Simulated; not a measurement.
Match the barriers

Saddle point of CH₇BN₂, closed shell (CH₇BN₂ ([CH3][B]([NH2])[NH2]) → CH₄BN ([CH3][B][NH]) + NH₃ (still joined by a long B–N bond); bonds formed: N2–H4; bonds broken: N3–H4; bonds weakened to dative contacts: B1–N2), PBE0-D4/def2-TZVP structure:

B1  (-0.111, -0.177, 0.179)
N2  (1.457, 0.051, 0.083)
N3  (-0.086, -1.104, 1.175)
H4  (1.248, -0.789, 0.963)
C5  (-1.152, 0.573, -0.723)
H6  (1.925, -0.249, -0.764)
H7  (1.818, 0.956, 0.362)
H8  (-0.866, -1.575, 1.605)
H9  (-2.178, 0.281, -0.493)
H10  (-0.977, 0.372, -1.786)
H11  (-1.079, 1.659, -0.602)
(Å)

Program: an electronic-structure code. Basis: def2-TZVPP, with def2-QZVPP for the basis limit. Cores are frozen in the correlated methods. B3LYP uses VWN-RPA correlation. Extrapolation: Hartree–Fock as exp(−7.88 √X), correlation as X^−2.97. Four methods, as single points on the PBE0-D4 structures, gave these electronic barriers from the start structure: 2.161, 2.489, 2.553, 3.158 eV.

**Question.** The methods were, in alphabetical order, B3LYP-D4, HF, MP2, SPW92. Which gave which? (Judge from chemistry; the calculation decides.)

**Answer.** By the calculation: SPW92 2.161; MP2 2.489; B3LYP-D4 2.553; HF 3.158 eV. For comparison, CCSD(T) at an estimated basis limit (MP2 extrapolated from triple and quadruple zeta, plus CCSD(T) − MP2 in triple zeta) gives 2.564 eV.

T1 diagnostic: at most 0.014.

Labels in which every atom is bracketed show which atoms are joined, not bond orders.

For scale, one of the runs: CCSD(T)/def2-TZVPP, 222 basis functions, launched by `dft run in.yaml --threads 4 --pin off --events-out ev --progress --plain --max-ram 9574MiB`. The run took 74 s on 4 CPU threads of an Intel Xeon (shared host), with 3.7 GiB of host memory at its peak.
